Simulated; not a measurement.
Cf I, 98 electrons, occupied as [Hg] 5f10 6p4 7s2 6d2 (not the ground configuration).

All-electron calculation, scalar-relativistic Kohn-Sham, BP86, spin-polarised, spherical densities, finite nucleus; open shells are filled with parallel spins first (spin-orbit coupling, left out, can overturn this in heavy ions); Fermi nuclear charge, rms radius 5.84 fm (estimated from 0.836 A^(1/3) + 0.57 fm). Program: a radial shooting solver on a logarithmic mesh with Libxc functionals.

Energy parts (hartree):
part                       energy
total                 -32914.4273
kinetic                39786.0289
electron-nucleus      -84294.6345
Hartree                12127.0220
exchange-correlation    -532.8437

Orbitals (lengths in bohr, moments of r in powers of bohr; r(90%) holds 90 % of the orbital's charge):
\begin{tabular}{lrrr}
orbital & occ. & eigenvalue (hartree) & r(90%) \\ \hline
1s up & 1 & -4979.722 & 0.0231 \\
1s down & 1 & -4979.718 & 0.0231 \\
2s up & 1 & -954.5725 & 0.0815 \\
2s down & 1 & -954.5692 & 0.0815 \\
2p up & 3 & -774.5157 & 0.0809 \\
2p down & 3 & -774.5115 & 0.0809 \\
3s up & 1 & -245.9680 & 0.198 \\
3s down & 1 & -245.9471 & 0.198 \\
3p up & 3 & -196.7013 & 0.210 \\
3p down & 3 & -196.6792 & 0.210 \\
3d up & 5 & -157.9542 & 0.198 \\
3d down & 5 & -157.9359 & 0.198 \\
4s up & 1 & -65.04561 & 0.413 \\
4s down & 1 & -65.02974 & 0.413 \\
4p up & 3 & -48.98900 & 0.453 \\
4p down & 3 & -48.97511 & 0.453 \\
4d up & 5 & -34.23872 & 0.479 \\
4d down & 5 & -34.22327 & 0.479 \\
4f up & 7 & -19.13660 & 0.485 \\
4f down & 7 & -19.11454 & 0.485 \\
5s up & 1 & -14.97479 & 0.831 \\
5s down & 1 & -14.90891 & 0.830 \\
5p up & 3 & -9.87034 & 0.948 \\
5p down & 3 & -9.78927 & 0.946 \\
5d up & 5 & -4.88815 & 1.12 \\
5d down & 5 & -4.79131 & 1.12 \\
5f up & 7 & -0.38547 & 1.84 \\
5f down & 3 & -0.26402 & 1.86 \\
6s up & 1 & -2.30242 & 1.83 \\
6s down & 1 & -2.16531 & 1.84 \\
6p up & 3 & -1.09691 & 2.33 \\
6p down & 1 & -0.96407 & 2.37 \\
6d up & 2 & -0.12574 & 4.40 \\
6d down & 0 & -0.05302 & 5.56 \\
7s up & 1 & -0.20837 & 5.14 \\
7s down & 1 & -0.16469 & 5.56 \\
\end{tabular}

The highest occupied level is 6d up at -3.422 eV. The spin density at the nucleus is -10.36 e/bohr^3 (1s -4.71, 2s -1.44, 3s -14.04, 4s 16.87, 5s -53.25, 6s -13.31, 7s 59.52). The density falls to 0.001 e/bohr^3 at r = 5.15 bohr. Spin moment in Bohr magnetons: 8. Summed over all electrons, <r^2> = 95.13 bohr^2, which gives a Langevin (diamagnetic) susceptibility term of -75.3 x 10^-6 cm^3/mol.

Time and hardware: the run behind this took 0.42 s of wall time on one thread (processor not recorded).
